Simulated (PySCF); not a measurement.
PySCF 2.14 output of an unrestricted B2PLYP calculation on a single atom or ion in ANO-RCC-VTZP (9s8p6d4f2g1h, 120 functions), with the spin-free X2C one-electron Hamiltonian (Gaussian nucleus):

```
SCF conv_tol = 1e-09
number electrons alpha = 48  beta = 43
    A. D. Becke.,  Phys. Rev. A 38, 3098 (1988)
    C. Lee, W. Yang, and R. G. Parr.,  Phys. Rev. B 37, 785 (1988)
    B. Miehlich, A. Savin, H. Stoll, and H. Preuss.,  Chem. Phys. Lett. 157, 200 (1989)
cycle= 1 E= -28772.3541536322  delta_E= -0.00906  |g|= 0.0304  |ddm|= 0.0755
cycle= 2 E= -28772.3543825025  delta_E= -0.000229  |g|= 0.00684  |ddm|= 0.0162
cycle= 3 E= -28772.3544182376  delta_E= -3.57e-05  |g|= 0.00364  |ddm|= 0.00863
cycle= 4 E= -28772.3544401151  delta_E= -2.19e-05  |g|= 0.00237  |ddm|= 0.00737
cycle= 5 E= -28772.3544569554  delta_E= -1.68e-05  |g|= 0.00186  |ddm|= 0.00672
cycle= 6 E= -28772.3544971563  delta_E= -4.02e-05  |g|= 0.0012  |ddm|= 0.0212
cycle= 7 E= -28772.3545235246  delta_E= -2.64e-05  |g|= 0.000232  |ddm|= 0.0339
cycle= 8 E= -28772.354523598  delta_E= -7.34e-08  |g|= 8.12e-05  |ddm|= 0.000823
cycle= 9 E= -28772.354523636  delta_E= -3.8e-08  |g|= 1.05e-05  |ddm|= 0.00126
cycle= 10 E= -28772.3545236362  delta_E= -1.82e-10  |g|= 2.1e-06  |ddm|= 9.26e-05
converged SCF energy = -28772.3545236362  <S^2> = 8.7537299  2S+1 = 6.0012432
```

The run itself started from symmetry-adapted Hartree-Fock orbitals and held the occupation by maximum overlap, on a logarithmic radial grid, so the iterations belong to that start.

Question: Which element, charge and spin multiplicity is this?

Answer: Np²⁺ (neptunium, charge +2), multiplicity 6; the state was [Rn] 5f4 6d1, one real determinant (an excited configuration). The SCF energy lacks the PT2 part of the double hybrid.

⟨L²⟩ = 39.96 against 72 for a pure L term, so this real determinant mixes terms. Spin-orbit coupling, absent here, splits the open shell strongly.
